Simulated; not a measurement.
Input:

Input:
```yaml
crystal:
  periodic: [false, false, false]
  atoms:
    - {symbol: C, position_ang: [1.53788800, -0.00507245, 0.00900371]}
    - {symbol: C, position_ang: [0.06007826, 0.06220676, -0.07739376]}
    - {symbol: C, position_ang: [-0.99362372, 0.71357322, 0.32251957]}
    - {symbol: C, position_ang: [-1.10452683, -0.84476233, -0.24609088]}
    - {symbol: H, position_ang: [1.80518062, -0.92399338, 0.55106033]}
    - {symbol: H, position_ang: [2.00061200, -0.08763088, -0.98291102]}
    - {symbol: H, position_ang: [1.97797608, 0.85910783, 0.52264672]}
    - {symbol: H, position_ang: [-1.28372466, 1.35963751, 1.14481047]}
    - {symbol: H, position_ang: [-1.49893834, -0.76279241, -1.28383829]}
basis:
  gaussian:
    orbitals: cc-pVQZ
hamiltonian:
  xc: pbe
total_charge: -1
magnetization: {spin_polarized: false}
correlation: {method: rpa, electrons: outside_noble_gas}
```

Question: What final total energy does it print?

Answer: -155.36683 Eh (RPA@PBE/cc-pVQZ). The basis has 370 functions. The run takes around 40 core-seconds (rough).

It need not be the lowest isomer of its formula. Whether it binds its extra electron was not tested at this geometry.
